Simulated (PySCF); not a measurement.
Field gradients from PBE0/pcSseg-1 densities (PySCF, non-relativistic) at PBE0-D3(BJ)/def2-SVP geometries, isolated species, one conformer each; χzz is the principal value of largest magnitude, with Q(14N) = 0.02044 b. The small basis limits the accuracy of the gradients.

(1) Rank these 14N sites by the size of the quadrupole coupling, smallest first.
A. The ammonium nitrogen of `[NH3+]c1ccccc1`
B. The pyridinium-type nitrogen of `C[n+]1ccccc1`
C. The amide nitrogen of `CCC(=O)NCC(F)(F)F`
D. The nitrogen bridging silicon atoms of `[SiH3]N([SiH3])C1C[SiH2]C1`

## Answers

(1) A (0.146 MHz), B (0.930 MHz), D (4.087 MHz), C (5.102 MHz).

All sites together:

| nucleus | site | Vzz (au) | η | χzz (MHz) |
| --- | --- | --- | --- | --- |
| 14N | the amide nitrogen of CCC(=O)NCC(F)(F)F | -1.062 | 0.15 | -5.102 |
| 14N | the nitrogen bridging silicon atoms of [SiH3]N([SiH3])C1C[SiH2]C1 | -0.851 | 0.49 | -4.087 |
| 14N | the pyridinium-type nitrogen of C[n+]1ccccc1 | -0.194 | 0.04 | -0.930 |
| 14N | the ammonium nitrogen of [NH3+]c1ccccc1 | 0.030 | 0.44 | 0.146 |

Timing: 4 timed runs behind this (PBE0/pcSseg-1 NMR shielding; inputs of 15 to 20 atoms) took 15 to 83 s of wall time each, on one thread of Arm Neoverse N1 or Intel Xeon 6975P-C (where recorded). Some hosts were shared with other jobs.
